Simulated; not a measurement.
A set of 12 reactions (ligand exchange), with CCSD(T)/CBS values in kJ/mol:

```csv
reaction,ΔE
`O[SiH](S)[SiH2][SiH3]` + CH₃OH → `CO[SiH](O)S` + `[SiH3][SiH3]`,-111.8
`[BH2][GaH][SiH3]` + `OBF` → `FBO[SiH3]` + `[BH2][GaH2]`,-60.4
`[BH2][GaH][SiH3]` + `OBF` → `BOBF` + `[SiH3][GaH2]`,-119.1
`[CH3][Ga]([NH2])[CH2]F` + HCl → `[CH3][Ga]([NH2])[Cl]` + `CF`,-158.9
`CB/C=C/Cl` + `O[SiH2]F` → `CBO[SiH2]F` + `C=CCl`,-106.4
`C[Si]Br` + CH₃SH → `C[Si]SC` + HBr,13.6
`[AlH2][SiH2][SiH3]` + `N[SiH2][SiH3]` → `[AlH2][NH][SiH2][SiH3]` + `[SiH3][SiH3]`,-98.7
`[F][Al]([F])[SH]` + `CCO` → `CC[O][Al]([F])[F]` + H₂S,-18.9
`CC(=O)[O][SnH3]` + `OCF` → `FC[O][SnH3]` + `CC(=O)O`,24.4
`[CH3][Al]([CH3])[BH][SiH3]` + `OCF` → `FCOB[SiH3]` + `[CH3][AlH][CH3]`,-144.8
`CO[Si](N)([SiH3])Cl` + `[SH][SnH3]` → `[SiH3][S][SnH3]` + `CO[SiH](N)Cl`,-67.3
`N=[C](O)[AlH2]` + `C[SeH]` → `C[Se][AlH2]` + `N=CO`,-128.7
```

Gas-phase electronic energies from the program, PBE0-D4/def2-TZVP geometries. CCSD(T)/CBS adds triple-zeta CCSD(T) − MP2 to the extrapolated MP2 energy (def2 sets, frozen cores). This one scheme is used for every species. DFT in def2-TZVPP. B3LYP here is the variant with VWN-RPA as its local correlation; programs differ in this. def2 core potentials past Kr. For Br, Ga, Se, Sn outer-core shells are correlated without core-valence functions, which leaves a few kJ/mol of doubt a bond. Scalar relativity is left out up to krypton. Each species was taken in one conformer, which may not be the lowest. Close contacts that the SMILES don't draw, and that count in the energies: Sn···O 2.65 Å in `CC(=O)[O][SnH3]`.

Q: Give the mean, mean absolute and largest difference (level minus CCSD(T)/CBS, kJ/mol) for: PBE-D4, PBE0-D4, B3LYP-D4, ωB97X-V, PBE, r2SCAN, PBE0, MP2/def2-TZVPP, CCSD(T)/def2-TZVPP, HF/def2-QZVPP, MP2/def2-QZVPP, SCS-MP2/def2-QZVPP, HF/CBS(def2), CCSD/CBS(def2). (An estimate is asked.)

A: the program gave:
| level | mean | mean absolute | largest |
| --- | --- | --- | --- |
| PBE-D4 | 9.9 | 11.5 | 24.0 |
| PBE0-D4 | 5.9 | 7.7 | 16.1 |
| B3LYP-D4 | -0.8 | 3.0 | 8.6 |
| ωB97X-V | -0.6 | 3.0 | 5.7 |
| PBE | 9.8 | 11.1 | 23.3 |
| r2SCAN | 0.6 | 3.0 | 4.8 |
| PBE0 | 5.7 | 7.3 | 15.9 |
| MP2/def2-TZVPP | -4.5 | 5.1 | -9.0 |
| CCSD(T)/def2-TZVPP | -0.8 | 1.7 | 3.2 |
| HF/def2-QZVPP | -13.5 | 16.7 | -32.8 |
| MP2/def2-QZVPP | -4.4 | 4.9 | -9.4 |
| SCS-MP2/def2-QZVPP | -5.8 | 6.1 | -13.1 |
| HF/CBS(def2) | -13.6 | 16.8 | -33.3 |
| CCSD/CBS(def2) | -1.2 | 2.1 | 4.7 |

The largest T1 diagnostic in the set is 0.016, for `CC(=O)[O][SnH3]` (customary mark 0.02).

CCSD(T)/CBS is a level of theory with its own doubt, and the functionals carry their triple-zeta basis error, so these figures describe this set and don't rank the functionals.

Wall times of runs on species here (2 to 15 atoms): PBE0-D4/def2-TZVPP single point (44 runs), 0.2 to 7.5 s each on 2 to 4 threads, plus one NVIDIA H100 GPU for one of the runs; wB97X-V/def2-TZVPP single point (44 runs), 0.45 to 15 s each on 2 to 4 threads, plus one NVIDIA H100 GPU for one of the runs; MP2/def2-QZVPP single point (32 runs), 3.6 to 32 s each on 2 to 4 threads, plus one NVIDIA H100 GPU for one of the runs; PBE0-D4/def2-TZVP vibrational analysis (35 runs), 1.5 s to 2.8 min each on 2 to 4 threads. They ran on various AMD EPYC, Arm Neoverse and Intel Xeon processors (where recorded). Some hosts and some GPUs were shared, so the times are rough. The program was a development build.
